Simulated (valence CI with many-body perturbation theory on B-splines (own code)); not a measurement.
# Energy levels of Ra15+

Method: configuration interaction combined with many-body perturbation theory (CI+MBPT): five valence electrons over a frozen Dirac-Fock core [Xe] 4f14, radial functions for each j: 7 s, 7 p, 8 d, 6 f, 4 g, 1 h, with the one-electron correlation potential Σ1 (screened to all orders), the two-electron term Σ2, the three-electron term Σ3, Breit, model QED; selected single and double excitations, second order for the rest, scaled by the run's own slope (own B-spline code, finite nucleus).

No measured spectrum was set against this ion. As an estimate, terms of the open shell hold to 2 to 4 % of their energy, and close levels can change places. Among the levels kept, up to 400 cm⁻¹ of a level comes from second order outside the variational space, and about a tenth of that is noise between levels of different J, which matters for small intervals. Only levels of the ground parity were solved; by the run's estimate the other parity begins above the list, which can be wrong where configurations are misplaced.

Levels 1 to 31 of 31, with energies above the lowest level, (5d3/2^4 5d5/2) J=5/2. "Leading %" is the weight of the configuration and term that name the level; weights of strongly mixed levels are sums over their largest components and can fall short, so below about 35 % the name and the second component can differ from the true leading terms, or belong to a minority configuration. In the jj column 3d3/2^4 stands for four electrons in 3d with j = 3/2. Lifetimes count E1, E2, E3, M1 and M2 decay at the calculated energies, and are blank where another channel may lead or the interval is too uncertain; long ones can be off by a factor of two.

```
No.  Configuration  Term     J  E (cm⁻¹)  Leading %      g  Lifetime              Leading jj
  1            5d5    4P   5/2       0.0         30  1.472              5d3/2^4 5d5/2 (83 %)
  2            5d5    6S   5/2     36600         38  1.298    525 μs  5d3/2^3 5d5/2^2 (75 %)
  3            5d5    4G   7/2     55240         38  1.159    866 μs  5d3/2^3 5d5/2^2 (97 %)
  4            5d5    4D   3/2     57065         43  1.222    310 μs  5d3/2^3 5d5/2^2 (96 %)
  5            5d5    4G  11/2     59396         42  1.133            5d3/2^3 5d5/2^2 (96 %)
  6            5d5    4G   9/2     64437         41  1.151   76.0 ms  5d3/2^3 5d5/2^2 (91 %)
  7            5d5    4D   5/2     67248         36  1.140   1.99 ms  5d3/2^3 5d5/2^2 (82 %)
  8            5d5    4P   1/2     70359         50  1.798   13.2 ms  5d3/2^3 5d5/2^2 (82 %)
  9            5d5    2F   7/2     76286         37  1.098   7.80 ms  5d3/2^3 5d5/2^2 (93 %)
 10            5d5    2D   5/2     92312         33  1.247    179 μs  5d3/2^2 5d5/2^3 (74 %)
 11            5d5    2D   3/2     94710         53  0.783   1.34 ms  5d3/2^3 5d5/2^2 (73 %)
 12            5d5    4D   7/2    102000         51  1.220    370 μs  5d3/2^2 5d5/2^3 (96 %)
 13            5d5    2I  11/2    104990         53  1.079    523 μs  5d3/2^2 5d5/2^3 (96 %)
 14            5d5    4G   9/2    107560         51  1.149    540 μs  5d3/2^2 5d5/2^3 (91 %)
 15            5d5    4D   1/2    110030         73  0.605    294 μs  5d3/2^2 5d5/2^3 (94 %)
 16            5d5    4P   3/2    114080         52  1.198    160 μs  5d3/2^2 5d5/2^3 (94 %)
 17            5d5    2I  13/2    114080         99  1.076   2.40 ms  5d3/2^2 5d5/2^3 (99 %)
 18            5d5    2F   5/2    116150         41  1.014    311 μs  5d3/2^2 5d5/2^3 (92 %)
 19            5d5    2H   9/2    125920         51  1.111    220 μs  5d3/2^2 5d5/2^3 (99 %)
 20            5d5    2G   7/2    128140         61  0.992    859 μs  5d3/2^2 5d5/2^3 (98 %)
 21            5d5    4F   5/2    129820         60  1.044    233 μs  5d3/2^2 5d5/2^3 (95 %)
 22            5d5    2D   3/2    133640         88  0.836    543 μs  5d3/2^2 5d5/2^3 (74 %)
 23            5d5    2S   1/2    139390         37  1.828    257 μs  5d3/2^2 5d5/2^3 (70 %)
 24            5d5    2G   7/2    140330         41  1.053    372 μs  5d3/2^2 5d5/2^3 (90 %)
 25            5d5    2G   9/2    151820         70  1.106    612 μs  5d3/2^2 5d5/2^3 (90 %)
 26            5d5    4P   5/2    156360         36  1.252   94.9 μs    5d3/2 5d5/2^4 (87 %)
 27            5d5    4F   7/2    169300         31  1.194    139 μs    5d3/2 5d5/2^4 (97 %)
 28            5d5    2D   3/2    172440         45  1.056    232 μs  5d3/2^2 5d5/2^3 (62 %)
 29            5d5    2H  11/2    174010         59  1.072    161 μs    5d3/2 5d5/2^4 (98 %)
 30            5d5    2D   5/2    175490         66  1.138    218 μs  5d3/2^2 5d5/2^3 (68 %)
 31            5d5    2P   3/2    175620         41  1.084    145 μs    5d3/2 5d5/2^4 (56 %)
```

Where two levels of one J and parity lie close, their mixing, g and order are uncertain.

The ionisation energy to 5d4 3P_0 of the next ion comes out as 324.73 eV (NIST: 324 ± 3 eV (theoretical)). All 31 levels together are meant to be complete up to 182560 cm⁻¹.

Run time: the calculation behind this took 4 min of wall time on one thread of Arm Neoverse V1. The host was shared with other jobs, which can slow a run.
